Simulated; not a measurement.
`F[C@H]1O[C@H]1[SiH3]` + `B[SiH](O)[SiH3]` → `B[SiH]([SiH3])O[SiH3]` + `FC1CO1`  (ligand exchange at the Si–C bond)

Program: an electronic-structure code. Geometries: PBE0-D4/def2-TZVP. ΔE: electronic, gas phase. CCSD(T)/CBS is the MP2 limit (def2-TZVPP, def2-QZVPP) plus CCSD(T) − MP2 in def2-TZVPP, frozen cores. Functionals use def2-TZVPP. B3LYP here is the variant with VWN-RPA as its local correlation; programs differ in this. Each species was taken in one conformer, which may not be the lowest.

`F[C@H]1O[C@H]1[SiH3]`:

Z-matrix (Å, degrees):
```
C
O 1 1.369
C 1 1.457 2 62.3
F 1 1.352 2 115.8 3 111.7
H 1 1.087 2 117.3 3 -115.3
Si 3 1.882 1 123.1 2 101.6
H 3 1.091 1 116.0 2 -100.8
H 6 1.487 3 107.9 1 100.1
H 6 1.480 3 110.7 1 -21.1
H 6 1.485 3 108.4 1 -142.1
```

`B[SiH](O)[SiH3]`:

```xyz
11

B    -0.524   -0.513    1.868
Si   -0.444   -0.660   -0.109
O     0.420   -1.984   -0.609
Si    0.561    1.355   -0.829
H     0.165   -1.151    2.606
H    -1.238    0.322    2.345
H    -1.812   -0.660   -0.715
H     0.532   -2.103   -1.554
H     1.840    1.622   -0.117
H     0.859    1.271   -2.288
H    -0.360    2.501   -0.599
```

`B[SiH]([SiH3])O[SiH3]`:

```xyz
14

B    -1.708   -1.748   -0.768
Si   -0.718   -0.379    0.276
Si   -0.776    1.584   -1.037
O     0.836   -0.794    0.632
Si    2.240   -0.226    1.248
H    -1.188   -2.690   -1.288
H    -2.879   -1.578   -0.954
H    -1.439   -0.049    1.543
H    -2.185    2.038   -1.185
H    -0.205    1.352   -2.391
H     0.011    2.664   -0.378
H     3.239   -1.321    1.210
H     2.726    0.923    0.439
H     2.045    0.223    2.652
```

`FC1CO1`:

```xyz
7

F    -1.307    0.224   -1.169
C    -0.059    0.036   -0.686
C     0.147    0.050    0.749
O     0.150   -1.157   -0.036
H     0.685    0.345   -1.415
H     1.107    0.332    1.171
H    -0.723    0.171    1.387
```

```json
{"level": "PBE0-D4", "ΔE (eV)": "-1.11"}
{"level": "B3LYP-D4", "ΔE (eV)": "-1.21"}
{"level": "ωB97M-V", "ΔE (eV)": "-1.16"}
{"level": "B3LYP", "ΔE (eV)": "-1.18"}
{"level": "MP2/def2-TZVPP", "ΔE (eV)": "-1.20"}
{"level": "HF/def2-QZVPP", "ΔE (eV)": "-1.44"}
{"level": "HF/CBS(def2)", "ΔE (eV)": "-1.45"}
{"level": "MP2/CBS(def2)", "ΔE (eV)": "-1.20"}
```

(1) What does CCSD(T)/CBS give? (Estimate.)

Largest T1 diagnostic among the species: 0.014.

## Answers

(1) The calculation gave: -1.18 eV. The listed levels differ from it by 0.07, -0.03, 0.02, 0.00, -0.02, -0.26, -0.27, -0.02 eV.

From PBE to PBE0 (25 % exact exchange), in def2-TZVPP and without D4, ΔE moves by −0.09 eV. In def2-TZVPP, CCSD(T) changes the Hartree–Fock value by +0.24 eV (the triples alone add +0.04 eV) and MP2 changes it by +0.22 eV.

CCSD(T)/CBS has its own doubt, a few kJ/mol and more with outer-core shells, so smaller differences from it don't rank the levels.

Wall-clock times of runs on species here (7 to 14 atoms): PBE0-D4/def2-TZVPP single point (4 runs), 1.9 to 5.5 s each on 2 to 4 threads; B3LYP-D4/def2-TZVPP single point (4 runs), 2.9 to 9.5 s each on 2 to 4 threads; wB97M-V/def2-TZVPP single point (4 runs), 7.5 to 15 s each on 2 to 4 threads; MP2/def2-QZVPP single point (4 runs), 14 to 38 s each on 2 to 4 threads; PBE0-D4/def2-TZVP vibrational analysis (2 runs), 99 s to 2.7 min each on 2 threads; CCSD(T)/def2-TZVPP single point (4 runs), 60 s to 11 min each on 2 to 4 threads. They ran on Arm Neoverse V2 or Intel Xeon Platinum 8375C (where recorded). Some hosts were shared, and the program was a development build.
